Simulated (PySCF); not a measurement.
NICS in isomers of C6H11N3OSi.

NICS is the negative of the GIAO shielding at a point without a nucleus: at the ring centre (0) and 1 Å above and below it (1); zz is the component along the ring normal. Level: GIAO PBE0/pcSseg-1 (PySCF, non-relativistic, gas phase) on the GFN2-xTB geometries, one conformer each. Atom numbers follow the mapped SMILES.

Question: Order these rings by mean NICS(1)zz, lowest (most negative) first (ppm).
A. ring C2–N3–N4–N8–C9 in `[CH3:1][c:2]1[n:3][n:4]([SiH:5]([CH3:6])[CH3:7])[n:8][c:9]1[CH:10]=[O:11]`
B. ring N4–N5–C6–C8–N11 in `[CH3:1][CH2:2][CH2:3][n:4]1[n:5][c:6]([SiH3:7])[c:8]([CH:9]=[O:10])[n:11]1`
C. ring C2–N3–N4–C5–N8 in `[CH3:1][c:2]1[n:3][n:4][c:5]([CH:6]=[O:7])[n:8]1[SiH:9]([CH3:10])[CH3:11]`

Answer: B (-31.8), A (-30.6), C (-27.9).

```tsv
SMILES	ring	NICS(0)	NICS(1)	NICS(1)zz	HOMA	rms pucker (Å)	ring atoms with four or more neighbours
CCCn1nc([SiH3])c(C=O)n1	5-membered ring with 3 N; formal bonds all aromatic	-12.0	-13.1	-31.8	0.96	0.00	0
Cc1nn([SiH](C)C)nc1C=O	5-membered ring with 3 N; formal bonds all aromatic	-11.6	-13.0	-30.6	0.92	0.00	0
Cc1nnc(C=O)n1[SiH](C)C	5-membered ring with 3 N; formal bonds all aromatic	-9.5	-11.4	-27.9	0.94	0.00	0
```

NICS(0) gives the same order. The isotropic NICS(1) gives the same order. HOMA uses Krygowski's 1993 parameters. NICS(1) and NICS(1)zz are means over the two faces.

Run times: 3 timed runs behind this (PBE0/pcSseg-1 NMR shielding; inputs of 22 atoms) took 50 s to 3.1 min of wall time each, on one thread of Arm Neoverse V2 (where recorded). Some hosts were shared, so the times are rough.
